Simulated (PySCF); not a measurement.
Here is a job for PySCF.
```python
from pyscf import gto, scf, dft, tdscf

mol = gto.M(
    atom='''
C    -0.120595   -1.695859    0.008662
C     0.478959   -0.514868    0.006682
C    -0.036520    0.737111   -0.004464
H    -1.215760   -1.893473    0.001174
H     0.461673   -2.623511    0.018494
N    -0.168140    1.908383   -0.012135
''',
    basis='6-31g*',
    charge=-1,
    spin=0,
    verbose=4,
)

mf = dft.RKS(mol)
mf.xc = 'lc_wpbe'
mf.kernel()
td = mf.TDDFT()
td.nstates = 5
td.kernel()
td.analyze()
```

What does this run give for the lowest excitation energy found, HOMO energy, excitation energies found, nuclear repulsion energy, total energy?


- lowest excitation energy found: 2.65 eV
- HOMO energy: -1.74 eV
- excitation energies found: 2.65, 5.93, 6.88, 7.38, 7.69 eV
- nuclear repulsion energy: 82.9467 Eh
- total energy: -170.0561 Eh

The molecule is an anion, and 6-31G* has no diffuse functions. All five excitations lie above the energy needed to remove an electron, as estimated from the HOMO (1.74 eV), so their energies may change with diffuse functions and shouldn't be read as those of bound excited states.
